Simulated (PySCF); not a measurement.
Ground-state electric properties of a mixed set of molecules.

All values: CAM-B3LYP/def2-SVPD (PySCF) at GFN2-xTB geometries, gas phase, one conformer each. Core orbitals are frozen in the response; Δα² is half the sum of the squared differences of the principal polarisabilities. Dipoles and anisotropies that the point group forbids are given as zero.

Problem. Rank by dipole moment, highest first.
A. `N#CC(C#N)=C(C#N)C#N` (tetracyanoethylene)
B. `[F:1][C@H:2]1[O:3][CH2:4][CH2:5][O:6][C:7]1([F:8])[F:9]` with F1–C2–O3–C4 68°, C2–O3–C4–C5 58°, O3–C4–C5–O6 -58°, C4–C5–O6–C7 54°
C. `[CH:1]#[C:2][C@H:3]([CH3:4])[C:5](=[O:6])[SiH3:7]` with C2–C3–C5–O6 -110°
D. `[SH:1][c:2]1[cH:3][cH:4][s:5][cH:6]1` with H–S1–C2–C3 0°
E. `[CH3:1][O:2][C@:3]1([C:4]([F:5])([F:6])[F:7])[CH2:8][O:9]1` with C1–O2–C3–C4 -85°
F. `[CH3:1][C:2]#[C:3][C:4](=[S:5])[N:6]([CH3:7])[CH3:8]` with C3–C4–N6–C7 0°

Solution. F (4.89 D), B (3.28 D), C (2.69 D), E (1.83 D), D (1.25 D), A (0.00 D).

Problem. Rank by mean static polarisability, lowest first.
A. `F[C@H]1OCCOC1(F)F`
B. `N#CC(C#N)=C(C#N)C#N`
C. `C#C[C@H](C)C(=O)[SiH3]`
D. `O=[SH](=O)Cl`
E. `CC#CC(=S)N(C)C`
F. `Sc1ccsc1`

Solution. D (6.48 Å³), A (8.23 Å³), F (12.37 Å³), C (12.74 Å³), B (13.39 Å³), E (16.36 Å³).

Problem. Rank by HOMO–LUMO gap, highest first.
A. `C#C[C@H](C)C(=O)[SiH3]`
B. `Sc1ccsc1`
C. `F[C@H]1OCCOC1(F)F`
D. `O=[SH](=O)Cl`
E. `CC#CC(=S)N(C)C`
F. `CO[C@]1(C(F)(F)F)CO1`

Solution. F (11.43 eV), C (11.13 eV), D (9.82 eV), A (8.14 eV), B (7.97 eV), E (6.67 eV).

All values together:

```tsv
SMILES	formula	μ (D)	HOMO (eV)	LUMO (eV)	α (Å³)	Δα (Å³)	electrons	α per electron (Å³)
F[C@H]1OCCOC1(F)F	C4H5F3O2	3.28	-10.05	1.08	8.23	1.57	72	0.114
CO[C@]1(C(F)(F)F)CO1	C4H5F3O2	1.83	-10.12	1.31	8.40	1.94	72	0.117
Sc1ccsc1	C4H4S2	1.25	-7.52	0.45	12.37	7.28	60	0.206
C#C[C@H](C)C(=O)[SiH3]	C5H8OSi	2.69	-8.38	-0.24	12.74	2.23	60	0.212
N#CC(C#N)=C(C#N)C#N	C6N4	0.00	-10.95	-4.11	13.39	9.61	64	0.209
O=[SH](=O)Cl	ClHO2S	2.68	-11.13	-1.31	6.48	2.24	50	0.130
CC#CC(=S)N(C)C	C6H9NS	4.89	-7.09	-0.42	16.36	9.26	68	0.241
```

Conformers: `[F:1][C@H:2]1[O:3][CH2:4][CH2:5][O:6][C:7]1([F:8])[F:9]` with F1–C2–O3–C4 68°, C2–O3–C4–C5 58°, O3–C4–C5–O6 -58°, C4–C5–O6–C7 54°; `[CH3:1][O:2][C@:3]1([C:4]([F:5])([F:6])[F:7])[CH2:8][O:9]1` with C1–O2–C3–C4 -85°; `[SH:1][c:2]1[cH:3][cH:4][s:5][cH:6]1` with H–S1–C2–C3 0°; `[CH:1]#[C:2][C@H:3]([CH3:4])[C:5](=[O:6])[SiH3:7]` with C2–C3–C5–O6 -110°; `[CH3:1][C:2]#[C:3][C:4](=[S:5])[N:6]([CH3:7])[CH3:8]` with C3–C4–N6–C7 0°.

Problem. How closely does the mean polarisability follow the number of electrons in this set?

Solution. The correlation coefficient is 0.18; α per electron runs from 0.114 to 0.241 Å³.

Timing: 7 timed runs behind this (TDDFT CAM-B3LYP/def2-SVPD; inputs of 5 to 17 atoms) needed 5.9 to 97 s of wall time each (median 55 s), on one thread of Arm Neoverse N1 or Arm Neoverse V2 (where recorded). Some hosts were shared with other jobs, which can slow a run.
